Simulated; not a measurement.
# A barrier at the coupled-cluster level

Start structure (CH7NOSi, closed shell), relaxed at PBE0-D4/def2-TZVP:

```xyz
11
angstrom
Si -1.0267 -0.1553 -0.3669
O 0.3706 0.4074 -1.0279
C 1.6397 0.0346 -0.5510
H 1.7653 -1.0555 -0.5438
H -2.0704 0.4434 -1.2265
H -1.0126 -1.6435 -0.3949
N -1.3158 0.2533 1.2638
H 2.3968 0.4624 -1.2107
H 1.8126 0.4095 0.4643
H -1.5136 1.1907 1.5700
H -1.0461 -0.3469 2.0236
```

The step: CH₇NOSi ([CH3][O][SiH2][NH2]) → SiNH₅ ([NH2][SiH3]) + CH₂O ([CH2][O]); bonds formed: Si1–H4; bonds broken: Si1–O2, C3–H4. Computed with an electronic-structure code (basis: def2-TZVPP and def2-QZVPP); correlated methods freeze the cores. Extrapolation: Hartree–Fock as exp(−7.88 √X), correlation as X^−2.97. Energies below are by CCSD(T) at an estimated basis limit (MP2 extrapolated from triple and quadruple zeta, plus CCSD(T) − MP2 in triple zeta).

Task: What are the electronic barrier and the energy of the step, from the start structure to the end structure? (Judge from chemistry; the value comes from the calculation.)

Result: By the calculation: Barrier 74.96 kcal/mol; step energy 48.78 kcal/mol (uphill); reverse barrier, their difference, 26.19 kcal/mol. Barrier and step energy count from the start structure, the reverse barrier from the end structure.

The saddle point: One imaginary mode of 581i cm⁻¹.
| pair | start (Å) | saddle (Å) | end (Å) |
| --- | --- | --- | --- |
| Si1–H4 | 2.94 | 1.61 | 1.50 |
| Si1–O2 | 1.65 | 2.19 | 3.98 |
| C3–H4 | 1.10 | 1.46 | 3.66 |

Zero-point energy (harmonic, PBE0-D4): ZPE is 53.79 kcal/mol at the start and 50.88 kcal/mol at the saddle, so the barrier goes from 74.96 to 72.05 kcal/mol.

T1 diagnostic: at most 0.016.

Labels in which every atom is bracketed show which atoms are joined, not bond orders.

For scale, one of the runs: CCSD(T)/def2-TZVPP, 233 basis functions (an equivalent command: `dft run in.yaml --threads 4`). Hardware: 4 CPU threads, shared host. Wall time 100 s; peak host memory 4.2 GiB.
